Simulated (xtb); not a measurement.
xtb input (GFN1-xTB):

```bash
xtb mol.xyz --gfn 1 --sp --chrg 0 --uhf 2
```
mol.xyz:
```
1

Se     0.00000000     0.00000000     0.00000000
```

Output:

```
-----------------------------------------------------------
     |                   =====================                   |
     |                           x T B                           |
     |                   =====================                   |
     |                         S. Grimme                         |
     |          Mulliken Center for Theoretical Chemistry        |
     |                    University of Bonn                     |
      -----------------------------------------------------------

   xtb is free software: you can redistribute it and/or modify it under
   the terms of the GNU Lesser General Public License as published by
   the Free Software Foundation, either version 3 of the License, or
   (at your option) any later version.

   xtb is distributed in the hope that it will be useful,
   but WITHOUT ANY WARRANTY; without even the implied warranty of
   MERCHANTABILITY or FITNESS FOR A PARTICULAR PURPOSE.  See the
   GNU Lesser General Public License for more details.

   Cite this work as:
   * C. Bannwarth, E. Caldeweyher, S. Ehlert, A. Hansen, P. Pracht,
     J. Seibert, S. Spicher, S. Grimme, WIREs Comput. Mol. Sci., 2020, 11,
     e01493. DOI: 10.1002/wcms.1493

   for GFN2-xTB:
   * C. Bannwarth, S. Ehlert and S. Grimme., J. Chem. Theory Comput., 2019,
     15, 1652-1671. DOI: 10.1021/acs.jctc.8b01176
   for GFN1-xTB:
   * S. Grimme, C. Bannwarth, P. Shushkov, J. Chem. Theory Comput., 2017,
     13, 1989-2009. DOI: 10.1021/acs.jctc.7b00118
   for GFN0-xTB:
   * P. Pracht, E. Caldeweyher, S. Ehlert, S. Grimme, ChemRxiv, 2019, preprint.
     DOI: 10.26434/chemrxiv.8326202.v1
   for GFN-FF:
   * S. Spicher and S. Grimme, Angew. Chem. Int. Ed., 2020, 59, 15665-15673.
     DOI: 10.1002/anie.202004239

   for ALPB and GBSA implicit solvation:
   * S. Ehlert, M. Stahn, S. Spicher, S. Grimme, J. Chem. Theory Comput.,
     2021, 17, 4250-4261. DOI: 10.1021/acs.jctc.1c00471

   for ddCOSMO and CPCM-X implicit solvation:
   * M. Stahn, S. Ehlert, S. Grimme, J. Phys. Chem. A,
     2023, XX, XXXX-XXXX. DOI: 10.1021/acs.jpca.3c04382

   for DFT-D4:
   * E. Caldeweyher, C. Bannwarth and S. Grimme, J. Chem. Phys., 2017,
     147, 034112. DOI: 10.1063/1.4993215
   * E. Caldeweyher, S. Ehlert, A. Hansen, H. Neugebauer, S. Spicher,
     C. Bannwarth and S. Grimme, J. Chem. Phys., 2019, 150, 154122.
     DOI: 10.1063/1.5090222
   * E. Caldeweyher, J.-M. Mewes, S. Ehlert and S. Grimme, Phys. Chem. Chem. Phys.
     2020, 22, 8499-8512. DOI: 10.1039/D0CP00502A

   for sTDA-xTB:
   * S. Grimme and C. Bannwarth, J. Chem. Phys., 2016, 145, 054103.
     DOI: 10.1063/1.4959605

   in the mass-spec context:
   * V. Asgeirsson, C. Bauer and S. Grimme, Chem. Sci., 2017, 8, 4879.
     DOI: 10.1039/c7sc00601b
   * J. Koopman and S. Grimme, ACS Omega 2019, 4, 12, 15120-15133.
     DOI: 10.1021/acsomega.9b02011

   for metadynamics refer to:
   * S. Grimme, J. Chem. Theory Comput., 2019, 155, 2847-2862
     DOI: 10.1021/acs.jctc.9b00143

   for SPH calculations refer to:
   * S. Spicher and S. Grimme, J. Chem. Theory Comput., 2021, 17, 1701-1714
     DOI: 10.1021/acs.jctc.0c01306

   for ONIOM refer to:
   * C. Plett, A. Katbashev, S. Ehlert, S. Grimme, M. Bursch,
     Phys. Chem. Chem. Phys., 2023, 25, 17860-17868. DOI: 10.1039/D3CP02178E

   for DIPRO refer to:
   * J. Kohn, N. Gildemeister, S. Grimme, D. Fazzi, A. Hansen,
     J. Chem. Phys., 2023, just accepted.

   for PTB refer to:
   * S. Grimme, M. Mueller, A. Hansen, J. Chem. Phys., 2023, 158, 124111.
     DOI: 10.1063/5.0137838

   with help from (in alphabetical order)
   P. Atkinson, C. Bannwarth, F. Bohle, G. Brandenburg, E. Caldeweyher
   M. Checinski, S. Dohm, S. Ehlert, S. Ehrlich, I. Gerasimov, C. Hölzer
   A. Katbashev, J. Kohn, J. Koopman, C. Lavigne, S. Lehtola, F. März, M. Müller,
   F. Musil, H. Neugebauer, J. Pisarek, C. Plett, P. Pracht, F. Pultar,
   J. Seibert, P. Shushkov, S. Spicher, M. Stahn, M. Steiner, T. Strunk,
   J. Stückrath, T. Rose, and J. Unsleber

   ID    Z sym.   atoms
    1   34 Se     1

           -------------------------------------------------
          |                Calculation Setup                |
           -------------------------------------------------

           -------------------------------------------------
          |                 G F N 1 - x T B                 |
           -------------------------------------------------

        Reference                      10.1021/acs.jctc.7b00118
      * Hamiltonian:
        H0-scaling (s, p, d)           1.850000    2.250000    2.000000
        zeta-weighting                 0.000000
      * Dispersion:
        s8                             2.400000
        a1                             0.630000
        a2                             5.000000
        s9                             0.000000
      * Repulsion:
        kExp                           1.500000
        rExp                           1.000000
      * Coulomb:
        alpha                          2.000000
        third order                    atomic
        anisotropic                    false
      * Halogen bond correction:
        rad-scale                      1.300000
        damping                        0.440000

          ...................................................
          :                      SETUP                      :
          :.................................................:
          :  # basis functions                  10          :
          :  # atomic orbitals                   9          :
          :  # shells                            3          :
          :  # electrons                         6          :
          :  # halogen bonds                     0          :
          :  max. iterations                   250          :
          :  Hamiltonian                  GFN1-xTB          :
          :  restarted?                      false          :
          :  GBSA solvation                  false          :
          :  PC potential                    false          :
          :  electronic temp.          300.0000000     K    :
          :  accuracy                    1.0000000          :
          :  -> integral cutoff          0.2500000E+02      :
          :  -> integral neglect         0.1000000E-07      :
          :  -> SCF convergence          0.1000000E-05 Eh   :
          :  -> wf. convergence          0.2000000E-04 e    :
          :  Broyden damping             0.4000000          :
          :  net charge                          0          :
          :  unpaired electrons                  2          :
          ...................................................

 iter      E             dE          RMSdq      gap      omega  full diag
   1     -3.2209032 -0.322090E+01  0.711E-14    9.58       9.6  T
   2     -3.2209032  0.000000E+00  0.568E-14    9.58       9.6  T
   3     -3.2209032  0.000000E+00  0.438E-14    9.58       9.6  T

   *** convergence criteria satisfied after 3 iterations ***

         #    Occupation            Energy/Eh            Energy/eV
      -------------------------------------------------------------
         1        2.0000           -0.8452344             -23.0000
         2        1.3333           -0.3821550             -10.3990
         3        1.3333           -0.3821550             -10.3990
         4        1.3333           -0.3821550             -10.3990 (HOMO)
         5                         -0.0302007              -0.8218 (LUMO)
         6                         -0.0302007              -0.8218
         7                         -0.0302007              -0.8218
         8                         -0.0302007              -0.8218
         9                         -0.0302007              -0.8218
      -------------------------------------------------------------
                  HL-Gap            0.3519543 Eh            9.5772 eV
             Fermi-level           -0.2944957 Eh           -8.0136 eV

 transition dipole moment (au) for excitation:           3           4
     X       Y       Z
   0.0000   0.0000   0.0000  total (au/Debye):    0.000   0.000
 dE (eV)             :    0.000
 oscillator strength :  0.00000E+00

 SCC (total)                   0 d,  0 h,  0 min,  0.001 sec
 SCC setup                      ...        0 min,  0.000 sec (  5.829%)
 Dispersion                     ...        0 min,  0.000 sec (  1.898%)
 classical contributions        ...        0 min,  0.000 sec (  0.405%)
 integral evaluation            ...        0 min,  0.000 sec ( 26.709%)
 iterations                     ...        0 min,  0.000 sec ( 38.378%)
 molecular gradient             ...        0 min,  0.000 sec (  1.445%)
 printout                       ...        0 min,  0.000 sec ( 24.709%)

         :::::::::::::::::::::::::::::::::::::::::::::::::::::
         ::                     SUMMARY                     ::
         :::::::::::::::::::::::::::::::::::::::::::::::::::::
         :: total energy              -3.220903209546 Eh    ::
         :: gradient norm              0.000000000000 Eh/a0 ::
         :: HOMO-LUMO gap              9.577164000000 eV    ::
         ::.................................................::
         :: SCC energy                -3.220903209546 Eh    ::
         :: -> electrostatic           0.000000000000 Eh    ::
         :: repulsion energy           0.000000000000 Eh    ::
         :: dispersion energy          0.000000000000 Eh    ::
         :: halogen bond corr.         0.000000000000 Eh    ::
         :: add. restraining           0.000000000000 Eh    ::
         :: total charge              -0.000000000000 e     ::
         :::::::::::::::::::::::::::::::::::::::::::::::::::::

           -------------------------------------------------
          |                Property Printout                |
           -------------------------------------------------

    * Orbital Energies and Occupations

         #    Occupation            Energy/Eh            Energy/eV
      -------------------------------------------------------------
         1        2.0000           -0.8452344             -23.0000
         2        1.3333           -0.3821550             -10.3990
         3        1.3333           -0.3821550             -10.3990
         4        1.3333           -0.3821550             -10.3990 (HOMO)
         5                         -0.0302007              -0.8218 (LUMO)
         6                         -0.0302007              -0.8218
         7                         -0.0302007              -0.8218
         8                         -0.0302007              -0.8218
         9                         -0.0302007              -0.8218
      -------------------------------------------------------------
                  HL-Gap            0.3519543 Eh            9.5772 eV
             Fermi-level           -0.2944957 Eh           -8.0136 eV

  Mulliken/CM5 charges         n(s)   n(p)   n(d)
     1Se   -0.00000 -0.00000   2.000  4.000  0.000

Wiberg/Mayer (AO) data.
largest (>0.10) Wiberg bond orders for each atom

 ---------------------------------------------------------------------------
     #   Z sym  total        # sym  WBO       # sym  WBO       # sym  WBO
 ---------------------------------------------------------------------------
     1  34 Se   0.000
 ---------------------------------------------------------------------------

 dipole moment from electron density (au)
     X       Y       Z
   0.0000   0.0000   0.0000  total (Debye):    0.000

           -------------------------------------------------
          | TOTAL ENERGY               -3.220903209546 Eh   |
          | GRADIENT NORM               0.000000000000 Eh/α |
          | HOMO-LUMO GAP               9.577164000000 eV   |
           -------------------------------------------------

------------------------------------------------------------------------
Note: The following floating-point exceptions are signalling: IEEE_DENORMAL
normal termination of xtb
------------------------------------------------------------------------
 total:
 SCF:
```
